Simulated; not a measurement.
U73+, configuration [Ar] 3d1.

Method: scalar-relativistic Kohn-Sham, PBE, spin-unpolarised, spherical densities, point nucleus; computed with a radial shooting solver on a logarithmic mesh with Libxc functionals.

Energy parts (eV):
part                       energy
total                  -588580.02
kinetic                 719793.12
electron-nucleus      -1358817.71
Hartree                  57078.57
exchange-correlation     -6633.98

Orbitals (lengths in bohr, moments of r in powers of bohr; <r^-3> diverges for s and p1/2; r(max) is where P^2 peaks; r(90%) holds 90 % of the orbital's charge):
orbital  occ.  eigenvalue (eV)  <r^-3>      <r^2>  r(90%)    r(max)
1s          2        -122284.6       -  0.0002611  0.0252  0.008111
2s          2        -27727.89       -   0.003847  0.0887   0.04810
2p          6        -24058.68   48270   0.003425  0.0864   0.04109
3s          2        -10798.58       -    0.02246   0.205    0.1322
3p          6        -9748.423   13480    0.02333   0.211    0.1335
3d          1        -8998.746    1541    0.01855   0.193    0.1072
4s          0        -5634.710       -    0.07974   0.375    0.2675
4p          0        -5217.507    5317    0.08512   0.390    0.2767

The highest occupied level is 3d at -8998.7 eV. Summed over all electrons, <r^2> = 0.2322 bohr^2, which gives a Langevin (diamagnetic) susceptibility term of -0.184 x 10^-6 cm^3/mol. For comparison, the ionisation energy in NIST's Atomic Spectra Database is 9210 eV (theoretical). In exact Kohn-Sham theory the highest level is minus the ionisation energy; the functional's error, spin-orbit coupling or QED terms that a run lacks, the filling of open shells and the uncertainty of a tabulated value can all part the two.

Beside tabulated values, note that spin-unpolarised runs miss the spin-polarisation part of the exchange energy of open shells, and scalar-relativistic runs lack spin-orbit coupling.

Cost: the calculation behind this took 0.09 s (wall time) on one thread (processor not recorded).
